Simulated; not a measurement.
Consider the ligand exchange at the Si–C bond: `N[SiH](F)CF` + `N[SiH](N)Cl` → `N[Si@H](F)N[Si@@H](N)Cl` + fluoromethane.

Calculated with an electronic-structure code (gas phase, PBE0-D4/def2-TZVP geometries, no zero-point term in ΔE). CCSD(T)/CBS is the MP2 limit (def2-TZVPP, def2-QZVPP) plus CCSD(T) − MP2 in def2-TZVPP, frozen cores. This one scheme is used for every species. Functionals use def2-TZVPP. B3LYP here is the variant with VWN-RPA as its local correlation; programs differ in this. Each species was taken in one conformer, which may not be the lowest.

```tsv
level	ΔE (eV)
r2SCAN-D4	-0.95
B2PLYP	-0.94
PBE0	-0.88
B3LYP	-0.88
HF/def2-TZVPP	-1.05
MP2/def2-TZVPP	-1.03
HF/CBS(def2)	-1.06
CCSD/CBS(def2)	-0.99
```

**Question.** What does CCSD(T)/CBS give? (Best estimate.)

**Answer.** The program gave: -0.98 eV. The listed levels differ from it by 0.03, 0.04, 0.10, 0.10, -0.07, -0.05, -0.08, -0.01 eV.

Largest T1 diagnostic among the species: 0.011.

The D4 term adds −0.09 eV with B3LYP and −0.05 eV with PBE0; it sums over pairs of atoms, weighted by their polarisabilities, and B3LYP, whose exchange is more repulsive, gets the larger term. From PBE to PBE0 (25 % exact exchange), in def2-TZVPP and without D4, ΔE moves by −0.07 eV.

CCSD(T)/CBS has its own doubt, a few kJ/mol and more with outer-core shells, so smaller differences from it don't rank the levels.

Wall times of runs on species here (5 to 14 atoms): PBE0-D4/def2-TZVPP single point (4 runs), 0.55 to 8.1 s each on 2 to 4 threads, plus one NVIDIA H100 GPU for one of the runs; PBE0-D4/def2-TZVP vibrational analysis (3 runs), 7.5 s to 2.4 min each on 2 to 4 threads. They ran on AMD EPYC 7R13 or Intel Xeon 6975P-C (where recorded). Some hosts and some GPUs were shared, and the program was a development build.
